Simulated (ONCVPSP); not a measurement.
# How hard is this Ru (Z = 44) ONCV potential?

| Item | Value |
| --- | --- |
| Element | Ru |
| Generator | ONCVPSP 4.0.1 |
| Type | optimised norm-conserving Vanderbilt (ONCV) |
| Functional | LDA (Perdew-Wang 92) |
| Relativity | scalar-relativistic |
| Frozen core | [Kr] |
| Valence charge | 8 |
| Reference configuration | 4d7 5s1 |
| Partial waves | 5s: rc 2.15 bohr, ncon 4, nbas 8, qcut 2.8 1/bohr, 2 projectors, debl 3.4 Ha; p scattering state at 0.09 Ha: rc 2.40 bohr, ncon 4, nbas 7, qcut 4 1/bohr, 2 projectors, debl 3.3 Ha; 4d: rc 2.20 bohr, ncon 4, nbas 9, qcut 6.7 1/bohr, 2 projectors, debl 0.35 Ha |
| Local potential | polynomial inside 1.85 bohr (lpopt 5, dvloc0 0 Ha) |
| Core correction | none |

For each optimised wave give the share of its norm inside rc, the residual kinetic energy above qcut (Ha) and the cutoffs (Ha) for errors of 10, 1, 0.1 and 0.01 mHa per electron.

| wave | norm inside rc | residual KE | 10 mHa | 1 mHa | 0.1 mHa | 0.01 mHa |
| --- | --- | --- | --- | --- | --- | --- |
| 5s | 0.156 | 5.9e-04 | 1.9 | 3.5 | 32.3 | 39.9 |
| s projector 2 | 0.136 | 2.4e-01 | 16.4 | 47.3 | 55.0 | 83.4 |
| p projector 1 | 0.192 | 5.8e-04 | 1.1 | 7.1 | 22.3 | 27.9 |
| p projector 2 | 0.170 | 6.4e-02 | 10.8 | 31.2 | 36.9 | 49.1 |
| 4d | 0.783 | 3.4e-06 | 13.6 | 16.7 | 19.2 | 21.8 |
| d projector 2 | 0.052 | 5.9e-07 | 9.8 | 14.1 | 17.4 | 19.8 |

The occupied waves need 17 Ha and 32 Ha for 1 and 0.1 mHa. The cutoffs count occupied waves only; projector 2 of the s channel, the hardest unoccupied one, needs 47 Ha at the loose tolerance. Note: ghosts flagged at negative energy: p at -11.9 eV; GHOST(+) flagged for s at 45.2 eV. A true bound ghost makes a file unfit for plane-wave use. 1 of 4 tests not solved or not reliable.

The ONCVPSP run behind this took 3.8 s of wall time on one thread (processor not recorded).
